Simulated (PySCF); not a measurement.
**A series of derivatives of COC[SiH](C)[SiH3]**

Parent skeleton `[CH3:1][O:2][CH2:3][SiH:4]([CH3:5])[SiH3:6]`; one hydrogen on atom 1 is replaced by X. Hydrogens on one atom are averaged.

Calculated, not measured (PySCF 2.14): GFN2-xTB structure, GIAO PBE0/pcSseg-1 shieldings. Relativity neglected, one computed conformer, in vacuum, rapidly exchanging positions averaged.

Chemical shifts δ = σref − σ; ¹³C (σ = 186.93 ppm) and ²⁹Si (σ = 349.16 ppm) and ¹H (σ = 31.72 ppm) against TMS; ¹⁷O (σ = 336.08 ppm) vs H2O, all at this level.

Question: Give δ (ppm) for X = CH=NMe, COCH3, SSiH3, CH2CN, CF3, OSiH3, CHO, CHCl2, CONH2.

Answer: 
| X | SMILES | C1 | O2 | C3 | Si4 | C5 | Si6 | H(C1) | H(C3) | H(Si4) |
| --- | --- | --- | --- | --- | --- | --- | --- | --- | --- | --- |
| CH=NMe | C/N=C\COC[Si@H](C)[SiH3] | 74.8 | 16.4 | 63.6 | -43.5 | -7.0 | -122.2 | 4.36 | 3.31 | 4.47 |
| COCH3 | CC(=O)COC[Si@H](C)[SiH3] | 84.9 | 35.8 | 64.0 | -43.0 | -7.2 | -121.7 | 3.87 | 3.15 | 4.46 |
| SSiH3 | C[Si@H]([SiH3])COCS[SiH3] | 81.3 | 44.8 | 61.2 | -44.5 | -6.2 | -115.0 | 4.84 | 3.57 | 4.28 |
| CH2CN | C[Si@@H]([SiH3])COCCC#N | 75.6 | 38.1 | 63.3 | -35.9 | -6.3 | -116.1 | 3.86 | 3.27 | 4.54 |
| CF3 | C[Si@H]([SiH3])COCC(F)(F)F | 76.9 | 18.9 | 66.1 | -41.1 | -7.1 | -118.4 | 3.99 | 3.56 | 4.51 |
| OSiH3 | C[Si@@H]([SiH3])COCO[SiH3] | 96.4 | 70.9 | 60.1 | -35.5 | -5.6 | -116.6 | 4.90 | 3.56 | 4.62 |
| CHO | C[Si@@H]([SiH3])COCC=O | 83.2 | 19.6 | 66.1 | -40.5 | -5.7 | -117.9 | 3.99 | 3.39 | 4.39 |
| CHCl2 | C[Si@@H]([SiH3])COCC(Cl)Cl | 87.1 | 44.9 | 65.8 | -38.1 | -6.5 | -115.3 | 4.10 | 3.90 | 4.50 |
| CONH2 | C[Si@@H]([SiH3])COCC(N)=O | 79.2 | 32.9 | 64.5 | -40.2 | -5.6 | -118.0 | 3.96 | 3.36 | 4.39 |

Question: Which position responds most, and to which substituents?

Answer: O2: from 16.4 ppm with CH=NMe to 70.9 ppm with OSiH3.

Experimental scales use liquid or dissolved standards, which lie at an offset from isolated H2O (liquid H2O: subtract about 36 ppm).

Timing: 9 timed runs behind this (PBE0/pcSseg-1 NMR shielding; inputs of 20 to 24 atoms) took 71 s to 2 min of wall time each (median 1.7 min), on one thread of Arm Neoverse N1 or Arm Neoverse V1. The hosts were shared, so the times are rough.
